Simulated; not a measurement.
Polarisability of the rutherfordium ion Rf6+, [Rn] 5f12, at imaginary frequency. Calculated with a radial shooting solver on a logarithmic mesh with Libxc functionals: scalar-relativistic Kohn-Sham, LB94 model potential, spin-polarised, spherical densities, finite nucleus; open shells are filled with parallel spins first (spin-orbit coupling, left out, can overturn this in heavy ions); Fermi nuclear charge, rms radius 5.95 fm (estimated from 0.836 A^(1/3) + 0.57 fm). Response by self-consistent Sternheimer equations with the Hartree and adiabatic LDA kernel, the relativistic mass of each level held fixed and spin-orbit coupling left out.

w (hartree),alpha1(iw) (bohr^3)
0.00266,3.196
0.0143,3.196
0.0360,3.195
0.0697,3.192
0.118,3.185
0.186,3.169
0.280,3.136
0.413,3.068
0.605,2.938
0.892,2.696
1.35,2.286
2.12,1.695
3.59,1.027
6.94,0.4510
17.5,0.1091

Static values: alpha1 = 3.196 bohr^3 (0.4736 angstrom^3; uncoupled 6.102). C6 = 18.08, triple-dipole C9 = 40.84 atomic units. One-pole (London) frequency 4 C6 / (3 alpha1^2) = 2.359 hartree, against 3.870 for minus the highest occupied eigenvalue.

Cost: the run behind this took 1.9 s of wall time on one thread (processor not recorded).
